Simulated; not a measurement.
Reactions of BCl2HSe, SMILES `ClB(Cl)[SeH]`.

Computed with an electronic-structure code on PBE0-D4/def2-TZVP structures; ΔE is electronic, products minus reactants. CBS: MP2 limit from def2 TZ/QZ plus the TZ coupled-cluster correction, frozen cores. This one scheme is used for every species. DFT in def2-TZVPP. Elements past krypton have def2 core potentials. For Ga, In, Se outer-core shells are correlated without core-valence functions, which leaves a few kJ/mol of doubt a bond. Scalar relativity is left out up to krypton. One conformer a species, not always the lowest.

```tsv
reaction	CCSD(T)/CBS(def2) (eV)
`ClB(Cl)[SeH]` + `O[SiH3]` → `O[SiH2][SeH]` + `ClBCl`	-0.09
`ClB(Cl)[SeH]` + `CO[SiH2]F` → `CO[SiH](F)[SeH]` + `ClBCl`	-0.03
`ClB(Cl)[SeH]` + `CBO` → `CB(O)[SeH]` + `ClBCl`	?
`ClB(Cl)[SeH]` + `[NH2][GaH2]` → `[NH2][GaH][SeH]` + `ClBCl`	?
`ClB(Cl)[SeH]` + `O[SiH3]` → `[SiH3]OB(Cl)Cl` + H₂Se	-0.71
`ClB(Cl)[SeH]` + `N=C=O` → `O=C=NB(Cl)Cl` + H₂Se	-0.31
`ClB(Cl)[SeH]` + `[CH3][InH][Cl]` → `[CH3][In]([Cl])[SeH]` + `ClBCl`	-0.60
`ClB(Cl)[SeH]` + H₂ → `ClBCl` + H₂Se	0.45
```

Task: Fill in the missing values. (An estimate is asked.)

Result: Computed: `ClB(Cl)[SeH]` + `CBO` → `CB(O)[SeH]` + `ClBCl`: -0.02 eV; `ClB(Cl)[SeH]` + `[NH2][GaH2]` → `[NH2][GaH][SeH]` + `ClBCl`: -0.48 eV.

Largest T1 diagnostic: 0.018, for `N=C=O`.

Wall times of runs on species here (2 to 10 atoms): PBE0-D4/def2-TZVPP single point (17 runs), 0.05 to 4 s each; PBE0-D4/def2-TZVP vibrational analysis (17 runs), 0.15 s to 2.4 min each. They ran on 2 to 4 threads of various AMD EPYC, Arm Neoverse and Intel Xeon processors (where recorded). Some hosts were shared, so the times are rough. The program was a development build.
